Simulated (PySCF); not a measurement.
Calculated properties of In(OMe2)2H3, `[H][In]([H])([H])(<-[O](C)C)<-[O](C)C`

Compound: In(OMe2)2H3, C₄H₁₅InO₂.
Structure used (PBE0-D3(BJ)/def2-SVP), in Å, numbered top down from 1:
```xyz
22
C4H15InO2 angstrom
In     0.206   -0.022    0.007
O      0.171    0.108    2.510
C     -1.090   -0.045    3.105
C      0.959    1.111    3.096
H     -1.613   -0.847    2.568
H     -1.686    0.884    3.034
H     -0.992   -0.325    4.170
H      0.468    2.100    3.031
H      1.161    0.882    4.158
H      1.909    1.147    2.548
O      0.200   -0.117   -2.490
C     -1.049    0.031   -3.113
C      1.021   -1.086   -3.085
H     -1.602    0.805   -2.565
H     -1.626   -0.912   -3.088
H     -0.927    0.347   -4.165
H      0.552   -2.087   -3.054
H      1.239   -0.826   -4.136
H      1.961   -1.115   -2.519
H      1.947    0.059    0.018
H     -0.762    1.434   -0.059
H     -0.608   -1.569    0.071
```

From PBE0-D3(BJ)/def2-SVP geometry optimisation, gas phase, def2 core potentials past Kr (PySCF):

```yaml
Rotational_constants_A_B_C: 4.375, 0.598, 0.566 GHz
```

**CAM-B3LYP/def2-SVPD ground state and vertical TDDFT (core frozen in the response) (PySCF)**

```yaml
Dipole_moment: 0.75 D
HOMO_energy: -8.35 eV
LUMO_energy: 0.79 eV
HOMO–LUMO_gap: 9.14 eV
Lowest_singlet_excitation: 6.73 eV (184 nm, f = 0.161)
Lowest_triplet_excitation_Tamm–Dancoff: 6.23 eV
Static_isotropic_polarisability: 107.1 au
```

From KT2/pcSseg-1 (def2-TZVP on In) ground state and GIAO shieldings (PySCF):

```yaml
13C_chemical_shifts_computed_TMS_as_zero_by_class: 61.5 (C3/C4/C12/C13) ppm
1H_chemical_shifts_computed_TMS_as_zero_by_class: 5.18 (H20/H21/H22), 3.25 (H5/H6/H7/H8/H9/H10/H14/H15/H16/H17/H18/H19) ppm
Isotropic_shieldings_of_nuclei_other_than_C_and_H_by_class: 316 (O2/O11) ppm
```

Monoisotopic mass (most abundant isotopes): 210.0111 u.

The largest Löwdin shares of the HOMO are 0.38 on In1, 0.30 on H22 and 0.23 on H21. The polarisability is 15.87 Å³ as a volume (1 au = 0.148185 Å³). S1 lies 2.41 eV below the HOMO–LUMO gap; its leading configuration is HOMO→LUMO, weight 0.90. No computed singlet falls in the visible range (750 to 380 nm, 1.65 to 3.26 eV); S1 lies 3.47 eV above its blue end. The vertical singlet–triplet gap S1 − T1 is 0.50 eV (TDDFT singlet less Tamm–Dancoff triplet; S1: HOMO→LUMO, weight 0.90; T1: HOMO→LUMO, weight 0.63). The principal polarisabilities are 98.4, 105.3 and 117.6 au; their mean is the isotropic value.

Atoms past krypton carry effective core potentials; spin–orbit coupling is left out. Atoms bound to In lack the heavy atom's spin–orbit term in their shielding, so their NMR values are less reliable. NMR classes are plain means over equivalent atoms (diastereotopic ones count apart unless rotation or inversion swaps them), as if these changed places fast; in this geometry the members of some classes differ.

For the TDDFT job (CAM-B3LYP/def2-SVPD), time: 4.3 min wall (grids of density and orbitals included); peak memory 1.7 GiB. Hardware: one thread of an AMD EPYC, no GPU, on a shared host.
